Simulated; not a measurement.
Program: an electronic-structure code.

Input:

```yaml
crystal:
  periodic: [false, false, false]
  atoms:
    - { symbol: "N", position_ang: [0.056488, 2.309214, -0.805078] }
    - { symbol: C, position_ang: [0.022324, 1.051567, -0.359142] }
    - { symbol: C, position_ang: [-0.022068, -0.088534, 0.084452] }
    - { symbol: Si, position_ang: [-0.078391, -1.780896, 0.7409] }
    - { symbol: H, position_ang: [0.971957, 2.732606, -0.9129] }
    - { symbol: H, position_ang: [-0.596865, 2.554001, -1.541343] }
    - { symbol: H, position_ang: [1.310449, -2.319966, 0.864038] }
    - { symbol: H, position_ang: [-0.854739, -2.668063, -0.178538] }
    - { symbol: H, position_ang: [-0.720556, -1.836128, 2.090409] }
basis:
  gaussian: { orbitals: def2-SVP }
hamiltonian:
  xc: pbe0
  dispersion: d4
neb:
  order_check: false
  images: 9
  f_tol: 0.05
  max_iterations: 8
  initial_path: idpp
  spring: 50.0
  final_atoms:
    - { symbol: "N", position_ang: [0.15689661, 2.1854494, -1.08741432] }
    - { symbol: C, position_ang: [0.07340361, 0.99037668, -0.49913924] }
    - { symbol: C, position_ang: [0.0070062, -0.12375295, 0.00346972] }
    - { symbol: Si, position_ang: [-0.08093948, -1.77977804, 0.7429888] }
    - { symbol: H, position_ang: [0.94050039, 2.77311781, -0.82489193] }
    - { symbol: H, position_ang: [-0.71032971, 2.69487182, -1.21700034] }
    - { symbol: H, position_ang: [1.30183931, -2.30810131, 0.94812122] }
    - { symbol: H, position_ang: [-0.82440648, -2.71956087, -0.1510773] }
    - { symbol: H, position_ang: [-0.77537145, -1.75882154, 2.06774139] }
  optimiser: bfgs
```

Command:

```bash
$ dft run input.yaml --threads 1 --pin off --max-ram 2048MiB --backend cpu --events-out ev --progress --plain --runs-dir out
```

What does the program answer?

The program refused the input.

```
Error: YAML parse error: error: line 35 column 14: unknown variant `bfgs`, expected one of quadratic_models, fire, lbfgs
  --> <input>:35:14
   |
33 |     - { symbol: H, position_ang: [-0.82440648, -2.71956087, -0.1510773] }
34 |     - { symbol: H, position_ang: [-0.77537145, -1.75882154, 2.06774139] }
35 |   optimiser: bfgs
   |              ^ unknown variant `bfgs`, expected one of quadratic_models, fire, lbfgs
```

Cost: the PBE0-D4/def2-SVP path search behind this (9 atoms in its input) lasted 0.04 s of wall time on one thread of Intel Xeon at 2.7 GHz. The host was shared with other jobs. The program was a development build.
